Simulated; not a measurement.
Geometry optimisation, DFT PBE, scalar-relativistic, plane waves, PAW.

Input:

```yaml
crystal:
  lattice:
    - [10.47, 0.0, 0.0]
    - [5.235, 7.403408, 0.0]
    - [0.0, 0.0, 16.935605]
  atoms:
    - { symbol: Li, position: [0.0, 0.0, 0.0590472] }
    - { symbol: Li, position: [0.3333333, 0.0, 0.0590472] }
    - { symbol: Li, position: [0.6666667, 0.0, 0.0590472] }
    - { symbol: Li, position: [0.0, 0.3333333, 0.0590472] }
    - { symbol: Li, position: [0.3333333, 0.3333333, 0.0590472] }
    - { symbol: Li, position: [0.6666667, 0.3333333, 0.0590472] }
    - { symbol: Li, position: [0.0, 0.6666667, 0.0590472] }
    - { symbol: Li, position: [0.3333333, 0.6666667, 0.0590472] }
    - { symbol: Li, position: [0.6666667, 0.6666667, 0.0590472] }
    - { symbol: Li, position: [-0.1666667, 0.3333333, 0.204764] }
    - { symbol: Li, position: [0.1666667, 0.3333333, 0.204764] }
    - { symbol: Li, position: [0.5, 0.3333333, 0.204764] }
    - { symbol: Li, position: [-0.1666667, 0.6666667, 0.204764] }
    - { symbol: Li, position: [0.1666667, 0.6666667, 0.204764] }
    - { symbol: Li, position: [0.5, 0.6666667, 0.204764] }
    - { symbol: Li, position: [-0.1666667, 1.0, 0.204764] }
    - { symbol: Li, position: [0.1666667, 1.0, 0.204764] }
    - { symbol: Li, position: [0.5, 1.0, 0.204764] }
    - { symbol: Li, position: [0.0, 0.0, 0.3504808] }
    - { symbol: Li, position: [0.3333333, 0.0, 0.3504808] }
    - { symbol: Li, position: [0.6666667, 0.0, 0.3504808] }
    - { symbol: Li, position: [0.0, 0.3333333, 0.3504808] }
    - { symbol: Li, position: [0.3333333, 0.3333333, 0.3504808] }
    - { symbol: Li, position: [0.6666667, 0.3333333, 0.3504808] }
    - { symbol: Li, position: [0.0, 0.6666667, 0.3504808] }
    - { symbol: Li, position: [0.3333333, 0.6666667, 0.3504808] }
    - { symbol: Li, position: [0.6666667, 0.6666667, 0.3504808] }
    - { symbol: Au, position: [0.8405007, 0.3300073, 0.4756609] }
basis:
  ecutwfc: 420.0
kpoints:
  mp_grid: { grid: [2, 2, 1] }
hamiltonian:
  xc: pbe
scf:
  occupations: { method: fermi_dirac, width: 0.15 }
  lower_state_search: "off"
relax:
  f_tol: 0.08
  max_steps: 25
  adjacent_minimum: "off"
  constraints: [{ sites: [0, 1, 2, 3, 4, 5, 6, 7, 8] }]
```

Command:

```bash
$ dft run input.yaml --threads 2 --pin off --max-ram 5120MiB --backend cpu --events-out ev --progress --plain --runs-dir out
```

**Question.** Where does it end, and by what steps?

**Answer.** The run converged. The force dipped under the threshold on the way, but the program's further checks kept it going. Limits of this set-up: coarse k mesh, thin slab, slab without dipole correction. After 5 steps the energy has fallen by 0.619 eV; Au28 moved furthest, 0.88 Å.

| step | energy less start (eV) | largest force component (eV/Å) | accepted |
| --- | --- | --- | --- |
| 0 | 0.0000 | 1.101 | yes |
| 1 | -0.2519 | 0.707 | yes |
| 2 | -0.4156 | 0.240 | yes |
| 3 | -0.5414 | 0.145 | yes |
| 4 | -0.6097 | 0.039 | yes |
| 5 | -0.6186 | 0.024 | yes |

```xyz
28
Lattice="10.4700 0.0000 0.0000 5.2350 7.4034 0.0000 0.0000 0.0000 16.9356" Properties=species:S:1:pos:R:3
Li 0.000 0.000 1.000
Li 3.490 0.000 1.000
Li 6.980 0.000 1.000
Li 1.745 2.468 1.000
Li 5.235 2.468 1.000
Li 8.725 2.468 1.000
Li 3.490 4.936 1.000
Li 6.980 4.936 1.000
Li 10.470 4.936 1.000
Li 0.001 2.467 3.300
Li 3.493 2.469 3.266
Li 6.981 2.468 3.270
Li 1.744 4.935 3.338
Li 5.235 4.948 3.294
Li 8.728 4.934 3.339
Li 3.493 7.405 3.340
Li 6.980 7.404 3.339
Li 10.470 7.393 3.293
Li 0.002 0.288 5.798
Li 3.594 -0.103 5.636
Li 6.878 -0.101 5.635
Li 1.965 2.466 5.618
Li 5.236 2.466 5.532
Li 8.506 2.466 5.624
Li 3.593 5.034 5.636
Li 6.878 5.032 5.634
Li 10.472 4.641 5.799
Au 10.474 2.466 7.173
```

Run time: 55 s on 2 threads of Intel(R) Xeon(R) Platinum 8488C (Sapphire Rapids) (shared host), peak memory 2 GiB.
